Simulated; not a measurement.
Born–Oppenheimer molecular dynamics of H2Se + H4N (8 atoms, charge 1, multiplicity 1). It starts from a relaxed structure.

All numbers below come from an electronic-structure code, RKS PBE-D4/def2-SVP.

```json
{
 "ensemble": "NVE (velocity Verlet)",
 "time step": "0.25 fs",
 "steps asked": "150",
 "starting velocities drawn for": "500 K",
 "masses": "H 10 u",
 "seed": "445043"
}
```

First frame:

```xyz
8
Properties=species:S:1:pos:R:3
N 0.015 0.234 -1.295
H -0.465 1.144 -1.412
H 0.163 0.018 -0.228
H 0.934 0.273 -1.769
H -0.559 -0.509 -1.731
Se 0.616 -0.437 1.898
H -0.199 0.673 2.458
H -0.505 -1.396 2.080
```

(1) What does the run give?

(2) What happens to the structure?

(3) How do temperature and energy run in time?

Results:

(1) All steps were run.

```
steps done                                               : 150
time covered                                             : 37.5 fs
mean temperature over the second half                    : 283 K
spread of the potential energy over the second half      : 7.1 meV per atom
mean potential energy of the second half above the start : 21.0 meV per atom
```

The conserved energy stayed within 0.0096 meV per atom of its start (net change 0.0041 meV per atom), so the integration is sound. A run of 0.037 ps of so small a system gives no equilibrium averages. Limits of this set-up: the dipole of an ion depends on the origin.

(2) The same pairs are bonded in the first frame and the last. Pairs count as bonded within 1.25 times the sum of covalent radii (0.12 Å more for H–H). Another seed would give other details.

(3) 
```csv
time (fs),T (K),potential energy less start (eV),conserved less start (meV/atom)
0.0,500,0.000,0.00
1.2,488,0.009,0.00
2.5,455,0.035,0.00
3.8,408,0.071,0.00
5.0,357,0.111,0.01
6.2,310,0.147,0.01
7.5,271,0.178,0.01
8.8,240,0.202,0.01
10.0,213,0.222,0.01
11.2,187,0.243,0.01
12.5,160,0.264,0.01
13.8,133,0.284,0.01
15.0,112,0.301,0.01
16.2,102,0.309,0.01
17.5,105,0.306,0.01
18.8,123,0.292,0.01
20.0,152,0.270,0.01
21.2,187,0.243,0.01
22.5,220,0.217,0.00
23.8,246,0.197,0.00
25.0,263,0.184,0.00
26.2,273,0.176,0.01
27.5,281,0.170,0.01
28.8,293,0.161,0.01
30.0,312,0.146,0.01
31.2,335,0.128,0.01
32.5,359,0.110,0.00
33.8,374,0.098,0.00
35.0,376,0.097,0.00
36.2,362,0.107,0.00
37.5,335,0.128,0.00
```

The run took 2.7 min on 1 thread of Arm Neoverse V1 (shared host), peak memory 0.095 GiB.
